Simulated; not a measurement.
PBE against B3LYP (VWN5) for [Ge3H7]+, multiplicity 1. Each level is taken at its own relaxed geometries (where no basis is named, def2-TZVP; DFT functionals carry a dispersion term only where D3 is named).

The structure compared is the lowest at B3LYP (VWN5) among those that both levels reach and that pass the checks made (modes over 15 cm⁻¹, clear bonding, no singlet with degenerate open orbitals and, where defined, T1 under 0.022 for singlets or 0.03 for open shells and <S²> within 0.1 of the pure value). Its geometry at B3LYP (VWN5):

```xyz
10

Ge     2.2765     0.3031     0.2361
Ge     0.0259    -0.3691    -0.5880
Ge    -2.2973    -0.0069     0.2289
H      2.9492    -1.0459     0.5099
H      2.0621     1.1635     1.4780
H      2.8832     1.0448    -0.9580
H      0.0845    -1.1994    -1.8957
H     -2.8383    -1.4308     0.3856
H     -2.9473     0.7585    -0.9279
H     -2.1983     0.7821     1.5313
```
Charge +1, spin multiplicity 1.

```json
[
 {"quantity": "mean Ge–Ge bond (Å)", "PBE": "2.470", "B3LYP (VWN5)": "2.489", "PBE − B3LYP (VWN5)": "-0.019"},
 {"quantity": "mean Ge–H bond (Å)", "PBE": "1.542", "B3LYP (VWN5)": "1.533", "PBE − B3LYP (VWN5)": "+0.009"},
 {"quantity": "highest mode (cm⁻¹)", "PBE": "2159", "B3LYP (VWN5)": "2205", "PBE − B3LYP (VWN5)": "-46"},
 {"quantity": "harmonic zero-point energy (kcal/mol)", "PBE": "32.38", "B3LYP (VWN5)": "33.44", "PBE − B3LYP (VWN5)": "-1.06"}
]
```

The ab initio and DFT runs are restricted. Only some starts were tried; other isomers or loose complexes may lie lower. Modes are matched by rank, not by symmetry. 

B3LYP (VWN5) is itself an approximate functional, so these are differences between two approximations. Differences are taken before rounding.
Bonds are judged by distance (1.2 times the sum of covalent radii, 1.32 for bridging hydrogen, 1.5 where pieces are held stiffly; atoms across a flat four-ring of two O, N, S or halogen bridges, and doubly bridged s-block atoms, are not joined).
